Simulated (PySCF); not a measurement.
Screening by computed properties: pick the candidate that meets the target.

Species are written as SMILES; each is one conformer at its optimised geometry, gas phase, non-relativistic unless stated; the electronic structure was computed with PySCF and density fitting.

The conformers computed, where there is a choice (atom-mapped SMILES and torsion angles):
- `[NH2:1][C:2](=[S:3])[c:4]1[cH:5][cH:6][n:7][cH:8][cH:9]1`: N1–C2–C4–C5 -154°, H–N1–C2–S3 -3°, H–N1–C2–S3 -172°
- `[CH3:1][O:2][CH2:3][CH2:4][c:5]1[n:6][cH:7][n:8][o:9]1`: C1–O2–C3–C4 -73°, O2–C3–C4–C5 -178°, C3–C4–C5–N6 -86°
- `[CH:1]#[C:2][CH2:3][c+:4]1[o:5][cH:6][c:7]([CH3:8])[s:9]1`: C2–C3–C4–O5 86°
- `[CH3:1]/[C:2]([C:3]#[N:4])=[N:5]/[SiH2:6][CH:7]=[O:8]`: C2–N5–Si6–C7 -123°, N5–Si6–C7–O8 155°
- `[CH2:1]=[CH:2][C:3](=[CH2:4])[c:5]1[cH:6][o:7][cH+:8][s:9]1`: C1–C2–C3–C4 -155°, C2–C3–C5–C6 29°
- `[CH3:1][N:2]([CH3:3])[CH2:4][P@H:5]([CH3:6])=[S:7]`: C1–N2–C4–P5 -89°, N2–C4–P5–C6 -59°

(1) Wanted: HOMO–LUMO gap between 3.4 eV and 5 eV (B3LYP/def2-SVPD) and electronic spatial extent ⟨r²⟩ about the centre of nuclear charge above 1470 bohr² (B3LYP/def2-SVPD), at GFN2-xTB geometries. Which candidate meets both?
A. `NC(=S)c1ccncc1`
B. `C#CC[C+]1OC=C(C)S1`
C. `C/C(C#N)=N/[SiH2]C=O`
D. `C(=C)C(=C)c1co[cH+]s1`
E. `p12p3p1p23`
F. `COCCc1ncno1`

(2) Wanted: lowest triplet excitation (Tamm–Dancoff) below 3 eV (TDA B3LYP/def2-SVPD) and dipole moment below 5 D (B3LYP/def2-SVPD), at GFN2-xTB geometries. Which candidate meets both?
A. `COCCc1ncno1`
B. `P12P3P1P23`
C. `C#Cc1cncc(C#N)n1`
D. `CN(C)C[P@H](C)=S`
E. `n1ccc(cc1)C(N)=S`

(3) Wanted: HOMO energy above -6.6 eV (B3LYP/def2-SVPD) and lowest singlet excitation below 3.3 eV (TDDFT B3LYP/def2-SVPD), at GFN2-xTB geometries. Which candidate meets both?
A. `NC(=S)c1ccncc1`
B. `C#CC[c+]1occ(C)s1`
C. `CN(C)C[P@H](C)=S`
D. `C#CC1=NC(C#N)=CN=C1`
E. `COCCc1ncno1`
F. `C/C(C#N)=N/[SiH2]C=O`
G. `C(c1s[cH+]oc1)(=C)C=C`

## Answers

(1) C. Computed values:
```
              species  HOMO–LUMO gap  electronic spatial extent ⟨r²⟩ about the centre of nuclear charge
C(=C)C(=C)c1co[cH+]s1        3.10 eV                                                         1339 bohr²
       NC(=S)c1ccncc1        3.74 eV                                                         1441 bohr²
 C/C(C#N)=N/[SiH2]C=O        4.19 eV                                                         1483 bohr²
   C#CC[C+]1OC=C(C)S1        4.37 eV                                                         1463 bohr²
          COCCc1ncno1        6.47 eV                                                         1557 bohr²
           p12p3p1p23        6.57 eV                                                          498 bohr²
```

(2) E. Computed values:
```
         species  lowest triplet excitation (Tamm–Dancoff)  dipole moment
n1ccc(cc1)C(N)=S                                   2.33 eV         3.79 D
C#Cc1cncc(C#N)n1                                   3.21 eV         4.26 D
     COCCc1ncno1                                   4.57 eV         2.33 D
      P12P3P1P23                                   4.69 eV         0.00 D
CN(C)C[P@H](C)=S                                   5.17 eV         5.22 D
```

(3) A. Computed values:
```csv
species,HOMO energy,lowest singlet excitation
C#CC[c+]1occ(C)s1,-11.71 eV,3.45 eV
C(c1s[cH+]oc1)(=C)C=C,-10.82 eV,2.47 eV
C#CC1=NC(C#N)=CN=C1,-7.89 eV,3.82 eV
COCCc1ncno1,-7.56 eV,5.81 eV
C/C(C#N)=N/[SiH2]C=O,-6.99 eV,3.13 eV
NC(=S)c1ccncc1,-6.21 eV,2.64 eV
CN(C)C[P@H](C)=S,-6.10 eV,5.35 eV
```

Run times: 8 timed runs behind this (TDDFT B3LYP/def2-SVPD; inputs of 4 to 19 atoms) needed 6.9 s to 2.5 min of wall time each (median 57 s), on one thread of various Arm Neoverse and Intel Xeon processors (where recorded). Some hosts were shared with other jobs, which can slow a run.
